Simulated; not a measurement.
```yaml
crystal:
  periodic: [false, false, false]
  atoms:
    - {symbol: In, position_ang: [0.538671, 0.811017, -1.902868]}
    - {symbol: Se, position_ang: [0.498914, 0.699144, 0.863989]}
    - {symbol: C, position_ang: [1.004400, -1.193181, 1.001400]}
    - {symbol: C, position_ang: [-1.452448, 0.495431, 0.960340]}
    - {symbol: H, position_ang: [0.462145, -1.761327, 0.234384]}
    - {symbol: H, position_ang: [0.775288, -1.549539, 2.013634]}
    - {symbol: H, position_ang: [2.085696, -1.240537, 0.815299]}
    - {symbol: H, position_ang: [-1.762741, -0.274107, 0.241814]}
    - {symbol: H, position_ang: [-1.735333, 0.233548, 1.987643]}
    - {symbol: H, position_ang: [-1.876158, 1.468119, 0.676834]}
    - {symbol: Cl, position_ang: [2.846970, 0.728832, -2.400804]}
    - {symbol: Cl, position_ang: [-0.706048, 2.798254, -2.232196]}
    - {symbol: Cl, position_ang: [-0.679346, -1.215644, -2.259469]}
basis:
  gaussian: {orbitals: def2-SVPD}
hamiltonian: {xc: {name: HF}}
correlation: {method: mp2, frozen_orbitals: {In: 0}}
scf: {omitted_lower_state_checks: [starts]}
output: {forces: true}
```

```sh
$ dft run in.yaml --threads 2 --pin off --events-out ev --progress --plain --max-ram 32768MiB --backend cpu
```

Shortened log:

```
Functional definition: HF
Error: "frozen_orbitals" has no count for Se
```

In this input frozen orbitals are typed for one element alone, and the program wants a count for each (the count typed has to fit that element's core, too). The input was rejected before any iteration.

Time and hardware: the run behind this (13 atoms in its input) lasted 0.1 s of wall time on 2 threads of AMD EPYC 7R13. The host was shared, and the program was a development build.
